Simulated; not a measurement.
A geometry optimisation was started from the structure below. C4H5Si (intended: SMILES [C]1=C[SiH2]C=C1), all coordinates scaled by 0.88.

```xyz
10

C     -0.8269     1.0261    -0.3196
C      0.2965     1.2466    -0.2190
Si     1.0376    -0.2369     0.1853
C     -0.4642    -0.9516     0.1355
C     -1.2816    -0.1424    -0.1393
H      0.7322     2.0764    -0.3326
H      1.5673    -0.1988     1.3566
H      1.8412    -0.6373    -0.7355
H     -0.6904    -1.8605     0.2936
H     -2.2117    -0.3216    -0.2250
```
Charge 0, spin multiplicity 2.

Question: Describe the outcome of relaxing it with B3LYP (VWN5)/def2-TZVP, unrestricted as run.

Answer: After 10 energy evaluations the energy has fallen by 157.4 kcal/mol and the intended bonds are there. The end point (Cs): minimum.

Final geometry:
```xyz
10

C     -0.9073     1.1606    -0.3597
C      0.3761     1.4491    -0.2506
Si     1.1229    -0.2273     0.1948
C     -0.5320    -1.1107     0.1600
C     -1.4559    -0.1829    -0.1537
H      0.8392     2.4158    -0.3898
H      1.7764    -0.2498     1.5270
H      2.0846    -0.7349    -0.8151
H     -0.7852    -2.1475     0.3414
H     -2.5187    -0.3723    -0.2544
```

At the end point <S²> = 0.76. Bonds are judged by distance (1.2 times the sum of covalent radii, 1.32 for bridging hydrogen, 1.5 where pieces are held stiffly; atoms across a flat four-ring of two O, N, S or halogen bridges, and doubly bridged s-block atoms, are not joined).
